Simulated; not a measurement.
Consider the formal exchange of groups at a C–Si bond: `C[SiH](F)O[SiH2]O` + `[SiH3][CH2][InH2]` → `[CH3][InH][CH2][SiH3]` + `O[SiH2]O[SiH2]F`.

Calculated with an electronic-structure code (gas phase, PBE0-D4/def2-TZVP geometries, no zero-point term in ΔE). CCSD(T)/CBS is the MP2 limit (def2-TZVPP, def2-QZVPP) plus CCSD(T) − MP2 in def2-TZVPP, frozen cores. DFT in def2-TZVPP. def2 core potentials past Kr. For In outer-core shells are correlated without core-valence functions, which leaves a few kJ/mol of doubt a bond. One conformer a species, not always the lowest.

| species | PBE energy (Eh) |
| --- | --- |
| `C[SiH](F)O[SiH2]O` | -871.35136 |
| `[SiH3][CH2][InH2]` | -521.71129 |
| `[CH3][InH][CH2][SiH3]` | -560.99162 |
| `O[SiH2]O[SiH2]F` | -832.05841 |

**Question.** Work out ΔE.

**Answer.** ΔE = (-560.99162) + (-832.05841) − (-871.35136) − (-521.71129) = 0.01262 Eh = +7.9 kcal/mol. CCSD(T)/CBS gives +6.8 kcal/mol.

Largest T1 diagnostic among the species: 0.013.

In def2-TZVPP, CCSD(T) changes the Hartree–Fock value by −1.5 kcal/mol (the triples alone add −0.2 kcal/mol) and MP2 changes it by −2.7 kcal/mol. The D4 term adds +1.2 kcal/mol with B3LYP and +0.7 kcal/mol with PBE0; it sums over pairs of atoms, weighted by their polarisabilities, and B3LYP, whose exchange is more repulsive, gets the larger term.

B3LYP here is the variant with VWN-RPA as its local correlation; programs differ in this.

Wall times of runs on species here (10 to 13 atoms): PBE0-D4/def2-TZVPP single point (4 runs), 3 to 4.9 s each on 2 to 4 threads, plus one NVIDIA H100 GPU for one of the runs; PBE0-D4/def2-TZVP vibrational analysis (2 runs), 2 to 3.3 min each on 2 to 4 threads. They ran on AMD EPYC 7R13 or Arm Neoverse V1. The hosts and some GPUs were shared, so the times are rough. The program was a development build.
